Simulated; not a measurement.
Reaction (cleavage of the Si–B bond): `S[SiH2]BCCl` + H₂Te → `S[SiH2][TeH]` + `BCCl`

Isolated molecules relaxed with PBE0-D4/def2-TZVP; ΔE leaves out vibrations. CCSD(T)/CBS adds triple-zeta CCSD(T) − MP2 to the extrapolated MP2 energy (def2 sets, frozen cores). Functionals use def2-TZVPP. B3LYP here is the variant with VWN-RPA as its local correlation; programs differ in this. Elements past krypton have def2 core potentials. For Te outer-core shells are correlated without core-valence functions, which leaves a few kJ/mol of doubt a bond. Each species was taken in one conformer, which may not be the lowest. Close contacts that the SMILES don't draw, and that count in the energies: Cl···B 2.14 Å in `S[SiH2]BCCl`.

| level | ΔE (kJ/mol) | difference from CCSD(T)/CBS |
| --- | --- | --- |
| r2SCAN-D4 | -53.2 | 7.0 |
| PBE0-D4 | -52.4 | 7.8 |
| B3LYP-D4 | -60.2 | 0.0 |
| ωB97X-V | -58.3 | 1.9 |
| ωB97M-V | -56.5 | 3.7 |
| B2PLYP | -63.6 | -3.4 |
| PBE | -49.1 | 11.1 |
| r2SCAN | -54.7 | 5.5 |
| PBE0 | -56.0 | 4.2 |
| B3LYP | -66.3 | -6.1 |
| HF/def2-TZVPP | -92.1 | -31.9 |
| MP2/def2-TZVPP | -59.3 | 0.9 |
| SCS-MP2/def2-TZVPP | -63.0 | -2.8 |
| CCSD/def2-TZVPP | -58.0 | 2.2 |
| MP2/def2-QZVPP | -64.6 | -4.4 |
| HF/CBS(def2) | -93.4 | -33.2 |
| CCSD(T)/CBS | -60.2 | 0 |

Largest T1 diagnostic among the species: 0.012.

In def2-TZVPP, CCSD(T) changes the Hartree–Fock value by +40.5 kJ/mol (the triples alone add +6.4 kJ/mol) and MP2 changes it by +32.8 kJ/mol. The D4 term adds +6.1 kJ/mol with B3LYP and +3.6 kJ/mol with PBE0; it sums over pairs of atoms, weighted by their polarisabilities, and B3LYP, whose exchange is more repulsive, gets the larger term.

CCSD(T)/CBS has its own doubt, a few kJ/mol and more with outer-core shells, so smaller differences from it don't rank the levels.

Wall times of runs on species here (3 to 11 atoms): PBE0-D4/def2-TZVPP single point (4 runs), 0.25 to 4.4 s each on 2 to 4 threads; r2SCAN-D4/def2-TZVPP single point (4 runs), 0.6 to 7 s each on 2 to 4 threads; MP2/def2-QZVPP single point (3 runs), 8.5 to 30 s each on 2 to 4 threads; PBE0-D4/def2-TZVP vibrational analysis (3 runs), 1.5 s to 1.9 min each on 2 threads. The processor was Arm Neoverse V1 (where recorded). Some hosts were shared, so the times are rough. The program was a development build.
